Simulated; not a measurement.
Q: Md II, configuration [Rn] 5f13 7s1 (the NIST ground configuration). All-electron calculation, Dirac Kohn-Sham, revPBE, spin-unpolarised, spherical densities, finite nucleus; open shells fill j = l - 1/2 first; Fermi nuclear charge, rms radius 5.89 fm (estimated from 0.836 A^(1/3) + 0.57 fm). Program: a radial shooting solver on a logarithmic mesh with Libxc functionals. Some entries of the table are withheld. Estimate them.

orbital  occ.  eigenvalue (eV)  r(max) (bohr)
1s1/2       2        -145773.4       0.006778
2s1/2       2        -28247.13        0.04183
2p1/2       2        -27372.67        0.02891
2p3/2       4        -21214.64        0.03909
3s1/2       2              (1)         0.1188
3p1/2       2        -6927.675         0.1092
3p3/2       4        -5474.517         0.1292
3d3/2       4              (2)        0.09855
3d5/2       6              (3)         0.1037
4s1/2       2        -1969.344         0.2633
4p1/2       2        -1776.769         0.2583
4p3/2       4        -1380.546         0.2959
4d3/2       4        -1076.905         0.2824
4d5/2       6        -1006.964         0.2927
4f5/2       6        -606.8372         0.2438
4f7/2       8        -587.2928         0.2482
5s1/2       2        -457.6735         0.5346
5p1/2       2        -377.4339         0.5447
5p3/2       4        -274.0763         0.6192
5d3/2       4        -156.7006         0.6539
5d5/2       6        -141.4766         0.6771
6s1/2       2         -68.1488          1.122
6p1/2       2         -44.2876          1.214
6p3/2       4         -28.7601          1.439
5f5/2       6         -13.2493         0.7971
5f7/2       7         -11.1087         0.8147
7s1/2       1          -9.5222          2.990

A: 
(1) 3s1/2 eigenvalue (eV): -7338.278
(2) 3d3/2 eigenvalue (eV): -4828.807
(3) 3d5/2 eigenvalue (eV): -4551.798

The run behind this needed 0.19 s of wall time on one thread (processor not recorded).
